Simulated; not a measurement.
Excited configurations of neutral einsteinium: one electron is placed in a higher orbital outside [Rn] 5f11 7s1. The ground configuration is [Rn] 5f11 7s2. All-electron calculation, scalar-relativistic Kohn-Sham, PBE, spin-polarised, spherical densities, finite nucleus; open shells are filled with parallel spins first (spin-orbit coupling, left out, can overturn this in heavy ions); Fermi nuclear charge, rms radius 5.85 fm (estimated from 0.836 A^(1/3) + 0.57 fm). Program: a radial shooting solver on a logarithmic mesh with Libxc functionals. Excitation = E - E(ground); binding = E(ion) - E, where the ion is the core of charge +1; n* = 1/sqrt(2 binding) in atomic units, and the quantum defect is n - n*.

outer orbital  excitation (eV)  binding (eV)     n*  quantum defect  eigenvalue (eV)  <r> (bohr)
6d                       2.716         3.658  1.929           4.071           -1.022       4.033
6f                       5.395         0.978  3.729           2.271           -0.472       16.31
7p                       2.768         3.606  1.942           5.058           -1.888       5.644
7d                       4.860         1.514  2.998           4.002           -0.787       11.77
7f                       5.680         0.693  4.430           2.570           -0.404       27.53

The Delta-SCF ionisation energy is 6.374 eV (NIST Atomic Spectra Database: 6.368 eV, measured). Self-interaction in the functional shifts the binding energies and quantum defects, so they are the method's values and not measured ones. Open shells are spherical and high-spin; term and fine-structure splittings are not resolved. Spin-orbit splitting is averaged out at the scalar-relativistic level.

Cost: 7 timed runs behind this took 0.35 to 0.63 s of wall time each (median 0.39 s), on one thread (processor not recorded).
